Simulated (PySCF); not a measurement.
Field gradients from PBE0/pcSseg-1 densities (PySCF, non-relativistic) at GFN2-xTB geometries, isolated species, one conformer each; χzz is the principal value of largest magnitude, with Q(14N) = 0.02044 b. GFN2-xTB bond lengths can be off by several hundredths of an ångström, more for odd bonds, and the gradients follow them. The small basis limits the accuracy of the gradients.

(1) These 14N couplings (χzz in MHz, η) are listed in rising order: (-6.238, 0.20); (-5.978, 0.03); (-5.604, 0.04); (-5.119, 0.29); (-4.618, 0.01); (2.435, 0.39). Assign them to: N10 (pyridine-type nitrogen) in `[CH2:1]=[CH:2][c:3]1[cH:4][c:5]([S:6][CH3:7])[n:8][n:9][n:10]1`; N6 (pyridine-type nitrogen) in `[CH3:1][Si:2]([CH3:3])([CH3:4])[n:5]1[n:6][cH:7][c:8]([SiH3:9])[n:10]1`; the nitrile nitrogen of `C[C@@]12CC[C@@H](C#N)C[C@@H]1C2`; the enamine nitrogen of `CN(C)/C(=C/F)CF`; N5 (pyrrole-type nitrogen) in `[CH3:1][Si:2]([CH3:3])([CH3:4])[n:5]1[n:6][n:7][cH:8][c:9]1[SiH3:10]`; N10 (pyridine-type nitrogen) in `[CH3:1][C:2](=[O:3])[c:4]1[n:5][cH:6][c:7]([CH3:8])[n:9][n:10]1`.

## Answers

(1) -6.238 MHz, η 0.20: N10 (pyridine-type nitrogen) in `[CH3:1][C:2](=[O:3])[c:4]1[n:5][cH:6][c:7]([CH3:8])[n:9][n:10]1`; -5.978 MHz, η 0.03: the enamine nitrogen of `CN(C)/C(=C/F)CF`; -5.604 MHz, η 0.04: N10 (pyridine-type nitrogen) in `[CH2:1]=[CH:2][c:3]1[cH:4][c:5]([S:6][CH3:7])[n:8][n:9][n:10]1`; -5.119 MHz, η 0.29: N6 (pyridine-type nitrogen) in `[CH3:1][Si:2]([CH3:3])([CH3:4])[n:5]1[n:6][cH:7][c:8]([SiH3:9])[n:10]1`; -4.618 MHz, η 0.01: the nitrile nitrogen of `C[C@@]12CC[C@@H](C#N)C[C@@H]1C2`; 2.435 MHz, η 0.39: N5 (pyrrole-type nitrogen) in `[CH3:1][Si:2]([CH3:3])([CH3:4])[n:5]1[n:6][n:7][cH:8][c:9]1[SiH3:10]`.

All sites together:

```
nucleus                                                                                                   site  Vzz (au)     η  χzz (MHz)
    14N         N10 (pyridine-type nitrogen) in [CH2:1]=[CH:2][c:3]1[cH:4][c:5]([S:6][CH3:7])[n:8][n:9][n:10]1    -1.167  0.04     -5.604
    14N  N6 (pyridine-type nitrogen) in [CH3:1][Si:2]([CH3:3])([CH3:4])[n:5]1[n:6][cH:7][c:8]([SiH3:9])[n:10]1    -1.066  0.29     -5.119
    14N                                                the nitrile nitrogen of C[C@@]12CC[C@@H](C#N)C[C@@H]1C2    -0.961  0.01     -4.618
    14N                                                                the enamine nitrogen of CN(C)/C(=C/F)CF    -1.245  0.03     -5.978
    14N     N5 (pyrrole-type nitrogen) in [CH3:1][Si:2]([CH3:3])([CH3:4])[n:5]1[n:6][n:7][cH:8][c:9]1[SiH3:10]     0.507  0.39      2.435
    14N        N10 (pyridine-type nitrogen) in [CH3:1][C:2](=[O:3])[c:4]1[n:5][cH:6][c:7]([CH3:8])[n:9][n:10]1    -1.299  0.20     -6.238
```

Cost: 6 timed runs behind this (PBE0/pcSseg-1 NMR shielding; inputs of 17 to 23 atoms) needed 40 s to 2.2 min of wall time each (median 43 s), on one thread of various Arm Neoverse processors (where recorded). Some hosts were shared with other jobs, which can slow a run.
